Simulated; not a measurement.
Reactions of C$_{2}$H$_{5}$BO (`BCC=O`).

Isolated molecules relaxed with PBE0-D4/def2-TZVP; ΔE leaves out vibrations. CBS: MP2 limit from def2 TZ/QZ plus the TZ coupled-cluster correction, frozen cores. This one scheme is used for every species, atoms too. Functionals use def2-TZVPP. No spin–orbit coupling; open shells (•) take unrestricted orbitals. Spin–orbit coupling would lower the free atoms: a little for B, C, O. For Ga, Ge, Se outer-core shells are correlated without core-valence functions, so the limit isn't a true one: a few kJ/mol of doubt a bond, and 10 to 20 or more in all where bonds break to atoms. Scalar relativity is left out up to krypton. Each species was taken in one conformer, which may not be the lowest. Close contacts that the SMILES don't draw, and that count in the energies: O···B 1.75 Å in `BC(C)=O`.

```tsv
reaction	ωB97X-V (kcal/mol)
`BCC=O` → `CBC=O`	-1.0
`BCC=O` + `[NH2][GeH3]` → `B[NH][GeH3]` + `CC=O`	-33.5
`BCC=O` + `Cl[SiH2][SeH]` → `B[Se][SiH2]Cl` + `CC=O`	-19.1
`BCC=O` → B• + 2 C• + 5 H• + O•	850.3
`BCC=O` → `BC(C)=O`	0.7
`BCC=O` + `B[SeH]` → `B[Se]C=O` + `BC`	0.0
`BCC=O` → `BOC=C`	-19.9
`BCC=O` + `OBCCCl` → `BBCCCl` + `O=CCO`	56.2
`BCC=O` + `C[Si](F)([SiH3])[SiH3]` → `B[Si](C)(F)[SiH3]` + `O=CC[SiH3]`	8.1
`BCC=O` + `[OH][GaH2]` → `B[O][GaH2]` + `CC=O`	-30.7
```

**Question.** Give the CCSD(T)/CBS values in the same order. (Estimate.)

**Answer.** The program gave: -1.3, -33.9, -20.8, 845.6, 1.1, -0.9, -22.5, 58.4, 7.7, -30.1 kcal/mol.

Largest T1 diagnostic: 0.017, for `BC(C)=O`.

Wall times of runs on species here (5 to 14 atoms): PBE0-D4/def2-TZVPP single point (20 runs), 0.75 to 7 s each on 2 to 4 threads, plus one NVIDIA H100 GPU for one of the runs; PBE0-D4/def2-TZVP vibrational analysis (15 runs), 21 s to 5.1 min each on 2 to 4 threads. They ran on various AMD EPYC and Arm Neoverse processors (where recorded). Some hosts and some GPUs were shared, so the times are rough. The program was a development build.
